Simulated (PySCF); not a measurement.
BCl₂, charge +1, singlet, at a GFN2-xTB geometry (a state made from the parent by changing its charge); CCSD(T)/6-31G (PySCF).

PySCF was given this input:
```python
from pyscf import gto, scf, cc

mol = gto.Mole()
mol.atom = '''
    Cl   -0.000000   -0.000000   -1.571527
    B     0.000000    0.000000    0.000000
    Cl    0.000000    0.000000    1.571527
'''
mol.basis = '6-31g'
mol.charge = 1
mol.spin = 0
mol.verbose = 4
mol.build()

mf = scf.RHF(mol)
mf.kernel()

mycc = cc.CCSD(mf)
mycc.conv_tol = 1e-9
mycc.kernel()
et = mycc.ccsd_t()
print('E(CCSD(T)) = %.10f' % (mycc.e_tot + et))
mf.analyze()
```

It wrote (shortened):

```
PySCF version 2.14.0

[INPUT] verbose = 4
[INPUT] num. atoms = 3
[INPUT] num. electrons = 38
[INPUT] charge = 1
[INPUT] spin (= nelec alpha-beta = 2S) = 0
[INPUT] symmetry False subgroup None
[INPUT] Mole.unit = angstrom
[INPUT] Symbol           X                Y                Z      unit          X                Y                Z       unit  Magmom
[...]
nuclear repulsion = 105.900969461129
number of shells = 19
number of NR pGTOs = 114
number of NR cGTOs = 35
basis = 6-31g
ecp = {}

******** <class 'pyscf.scf.hf.RHF'> ********
method = RHF
initial guess = minao
damping factor = 0
level_shift factor = 0
DIIS = <class 'pyscf.scf.diis.CDIIS'>
diis_start_cycle = 1
diis_space = 8
diis_damp = 0
SCF conv_tol = 1e-09
SCF conv_tol_grad = None
SCF max_cycles = 50
direct_scf = True
direct_scf_tol = 1e-13
Set gradient conv threshold to 3.16228e-05
Initial guess from minao.
init E= -944.509702741775
[...]
cycle= 1 E= -943.190041898678  delta_E= 1.32  |g|= 0.514  |ddm|=    2
[...]
cycle= 2 E= -943.281716119837  delta_E= -0.0917  |g|= 0.218  |ddm|= 1.44
[...]
cycle= 3 E= -943.296681960106  delta_E= -0.015  |g|= 0.0377  |ddm|= 0.288
[...]
cycle= 4 E= -943.297125420782  delta_E= -0.000443  |g|= 0.00589  |ddm|= 0.137
[...]
cycle= 5 E= -943.297144629769  delta_E= -1.92e-05  |g|= 0.000664  |ddm|= 0.0296
[...]
cycle= 6 E= -943.297144904052  delta_E= -2.74e-07  |g|= 0.000109  |ddm|= 0.00212
[...]
cycle= 7 E= -943.297144912838  delta_E= -8.79e-09  |g|= 2.79e-05  |ddm|= 0.000678
[...]
cycle= 8 E= -943.297144913394  delta_E= -5.56e-10  |g|= 2.29e-06  |ddm|= 8.18e-05
[...]
Extra cycle  E= -943.297144913398  delta_E= -3.41e-12  |g|= 8.14e-07  |ddm|= 6.75e-06
converged SCF energy = -943.297144913398

******** <class 'pyscf.cc.ccsd.CCSD'> ********
CC2 = 0
CCSD nocc = 19, nmo = 35
max_cycle = 50
direct = 0
conv_tol = 1e-09
conv_tol_normt = 1e-05
diis_space = 6
diis_start_cycle = 0
diis_start_energy_diff = 1e+09
Init t2, MP2 energy = -943.443583858409  E_corr(MP2) -0.146438945011831
Init E_corr(CCSD) = -0.146438945012188
cycle = 1  E_corr(CCSD) = -0.149162209109133  dE = -0.0027232641  norm(t1,t2) = 0.0678896
cycle = 2  E_corr(CCSD) = -0.156560601077005  dE = -0.00739839197  norm(t1,t2) = 0.0181851
cycle = 3  E_corr(CCSD) = -0.156624910480632  dE = -6.43094036e-05  norm(t1,t2) = 0.00979889
cycle = 4  E_corr(CCSD) = -0.157928575071656  dE = -0.00130366459  norm(t1,t2) = 0.00411368
cycle = 5  E_corr(CCSD) = -0.157862863816339  dE = 6.57112553e-05  norm(t1,t2) = 0.000500508
cycle = 6  E_corr(CCSD) = -0.157863771752275  dE = -9.07935936e-07  norm(t1,t2) = 9.29652e-05
cycle = 7  E_corr(CCSD) = -0.1578641195247  dE = -3.47772425e-07  norm(t1,t2) = 2.67212e-05
cycle = 8  E_corr(CCSD) = -0.157864200200408  dE = -8.06757083e-08  norm(t1,t2) = 4.52163e-06
cycle = 9  E_corr(CCSD) = -0.157864269360847  dE = -6.91604386e-08  norm(t1,t2) = 1.20549e-06
cycle = 10  E_corr(CCSD) = -0.157864278577116  dE = -9.21626964e-09  norm(t1,t2) = 2.38122e-07
cycle = 11  E_corr(CCSD) = -0.157864284483207  dE = -5.90609042e-09  norm(t1,t2) = 8.0109e-08
cycle = 12  E_corr(CCSD) = -0.15786428251701  dE = 1.96619648e-09  norm(t1,t2) = 2.44676e-08
cycle = 13  E_corr(CCSD) = -0.15786428190552  dE = 6.11490442e-10  norm(t1,t2) = 1.41571e-08
CCSD converged
E(CCSD) = -943.4550091953031  E_corr = -0.15786428190552
CCSD(T) correction = -0.00699550265992354
E(CCSD(T)) = -943.4620046980
**** SCF Summaries ****
Total Energy =                        -943.297144913397574
Nuclear Repulsion Energy =             105.900969461129222
One-electron Energy =                -1501.883176536834753
Two-electron Energy =                  452.685062162307929
Two-electron Coulomb Energy =          511.462314323685973
DFT Exchange-Correlation Energy =      -58.777252161378044
HOMO-LUMO gap [eV] =                    15.880101295917919
**** MO energy ****
[...]
 ** Mulliken pop on meta-lowdin orthogonal AOs  **
 ** Mulliken pop  **
[...]
 ** Mulliken atomic charges  **
charge of    0Cl =      0.35519
charge of    1B =      0.28963
charge of    2Cl =      0.35519

WARN: System has nonzero charge 1; the dipole moment is origin-dependent.
Location of origin: [0. 0. 0.]

Dipole moment(X, Y, Z, Debye): -0.00000, -0.00000, -0.00000
```
